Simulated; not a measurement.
Kinetic energies: the exact non-interacting value of the Kohn-Sham orbitals and orbital-free approximations, as 100 (|E| - |E exact|)/|E exact|, negative where the magnitude is too small. Species: Mc [Rn] 5f14 6d10 7s2 7p3; Pb2+ [Hg]; Sn2+ [Kr] 4d10 5s2; Re [Xe] 4f14 5d5 6s2; Rg [Rn] 5f14 6d10 7s1. Method: non-relativistic Kohn-Sham, PBE, spin-polarised, spherical densities, point nucleus; computed with a radial shooting solver on a logarithmic mesh with Libxc functionals. Every spin shell is full or empty, so the densities are truly spherical. Functionals are evaluated on that one density, not self-consistently.

| functional | Mc | Pb2+ | Sn2+ | Re | Rg |
|---|---|---|---|---|---|
| exact (hartree) | 43582.6 | 19522.5 | 6021.76 | 15784.2 | 40074.9 |
| Thomas-Fermi | -4.10 | -4.57 | -5.29 | -4.75 | -4.14 |
| TF + vW | +27.22 | +30.54 | +36.28 | +31.46 | +27.55 |
| TF + vW/9 | -0.62 | -0.67 | -0.67 | -0.72 | -0.62 |
| TF + vW/5 | +2.16 | +2.45 | +3.03 | +2.49 | +2.20 |
| LC94 | +0.04 | +0.03 | +0.08 | -0.01 | +0.04 |
| APBEK | +0.05 | +0.05 | +0.13 | +0.02 | +0.05 |
| revAPBEK | +0.16 | +0.19 | +0.31 | +0.16 | +0.17 |
| Perdew 92 | -0.62 | -0.67 | -0.66 | -0.72 | -0.61 |
| Thakkar | -0.87 | -0.78 | -0.56 | -0.79 | -0.86 |
| Pearson | -0.74 | -0.82 | -0.91 | -0.89 | -0.74 |
| LKT | +13.89 | +15.77 | +19.20 | +16.29 | +14.08 |
| PG1 | +10.79 | +12.29 | +15.09 | +12.70 | +10.94 |
| DePristo-Kress | -0.21 | -0.19 | -0.09 | -0.23 | -0.20 |
| Ernzerhof | -0.45 | -0.47 | -0.39 | -0.51 | -0.45 |

Timing: 5 timed runs behind this needed 0.23 to 0.41 s of wall time each (median 0.33 s), on one thread (processor not recorded).
